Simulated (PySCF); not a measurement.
## Magnetisability: SMILES FC1=N[Se]C(CF)=C1, C4H3F2NSe

Geometry:
| atom | x (Å) | y (Å) | z (Å) |
| --- | --- | --- | --- |
| F1 | -2.302 | 1.344 | -0.440 |
| C2 | -1.769 | 0.198 | 0.091 |
| C3 | -0.290 | 0.218 | -0.083 |
| C4 | 0.624 | -0.721 | 0.296 |
| C5 | 1.932 | -0.308 | -0.057 |
| F6 | 2.985 | -1.073 | 0.221 |
| N7 | 2.120 | 0.825 | -0.655 |
| Se8 | 0.575 | 1.648 | -0.906 |
| H9 | -2.229 | -0.647 | -0.436 |
| H10 | -2.053 | 0.168 | 1.150 |
| H11 | 0.413 | -1.650 | 0.794 |

Level of theory: GIAO HF/pcSseg-1 magnetisability, rotational g tensor and spin-rotation constants, non-relativistic, gas phase (PySCF 2.14.0). Geometry: GFN2-xTB.

The calculation is non-relativistic, which matters for the atoms heavier than Zn.

(1) How diamagnetic is it, and how anisotropic?

(2) Split it along the inertial axes a, b, c into diamagnetic and paramagnetic parts about the centre of mass, with the quadrupole moment.

(3) And the rotational g tensor?

## Answers

(1) Isotropic -1302 × 10⁻³⁰ J/T², or -78.4 × 10⁻⁶ cm³/mol; principal values -1707, -1133, -1066 × 10⁻³⁰ J/T², anisotropy 611 × 10⁻³⁰ J/T² (root of half the summed squared differences of the principal values). The susceptibility is in cgs units.

(2) 
| axis | χ (10⁻⁶ cm³/mol) | diamagnetic (10⁻⁶ cm³/mol) | paramagnetic (10⁻⁶ cm³/mol) | summed x² of all electrons (Å²) | quadrupole Θ (D Å) |
| --- | --- | --- | --- | --- | --- |
| a | -68.2 | -502.8 | 434.6 | 238.1 | -14.45 |
| b | -64.2 | -1068.2 | 1004.0 | 104.9 | +13.31 |
| c | -102.8 | -1455.1 | 1352.3 | 13.7 | +1.14 |

Anisotropies 2χaa − χbb − χcc = +30.6 and 2χbb − χaa − χcc = +42.6 × 10⁻⁶ cm³/mol. Θ is traceless in Buckingham's convention.

(3) 
```
axis  rotational constant (GHz)        g  nuclear part  electronic part
   a                     2.7087  -0.0343        0.5188          -0.5531
   b                     1.1003  -0.0244        0.4946          -0.5190
   c                     0.7864  -0.0006        0.4991          -0.4996
```
Asymmetric top; isotopes 12C, 19F, 1H, 14N, 80Se; no vibrational averaging.

The PySCF run behind this (11 atoms in its input) took 15 s of wall time on one thread of Arm Neoverse V2, with a peak memory of 0.8 GiB. The host was shared, so the time is rough.
